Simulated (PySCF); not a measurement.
C2H6Mg, charge +2, triplet, at a GFN2-xTB geometry of the parent state (such geometries of metal compounds can be far from the true shape) (a state made from the parent by changing its charge; the spin is typed, not shown lowest).

PySCF was given this input:
```python
from pyscf import gto, scf, dft

mol = gto.M(
    atom='''
Mg    0.00649239    0.00659633    0.00925361
C     1.77650181    0.27541309   -1.45305501
H     2.44227962   -0.56672341   -1.29653556
H     2.24984063    1.22007834   -1.20720284
H     1.35338380    0.27970239   -2.45206587
C    -1.78374404   -0.28277125    1.44273267
H    -2.26749666   -1.20844971    1.14918074
H    -2.43315947    0.57598957    1.30953451
H    -1.37930330   -0.33560416    2.44797978
''',
    basis='def2-svp',
    charge=2,
    spin=2,
    verbose=4,
)

mf = dft.UKS(mol)
mf.xc = 'r2scan'
mf.kernel()
```

### Question
What does this run give for the Mulliken (on the basis functions themselves) charges in atom order, <S^2>, nuclear repulsion energy?

### Answer

```
Item                                                                                                                                            Result
------------------------------------------------------------------  ----------------------------------------------------------------------------------
Mulliken (on the basis functions themselves) charges in atom order  Mg1 1.11, C2 -0.23, H3 0.23, H4 0.23, H5 0.23, C6 -0.23, H7 0.23, H8 0.23, H9 0.23
<S^2>                                                                                                                                            2.007
nuclear repulsion energy                                                                                                                    74.5608 Eh
```

These values belong to the state on which the SCF converged, which isn't shown to be the lowest.
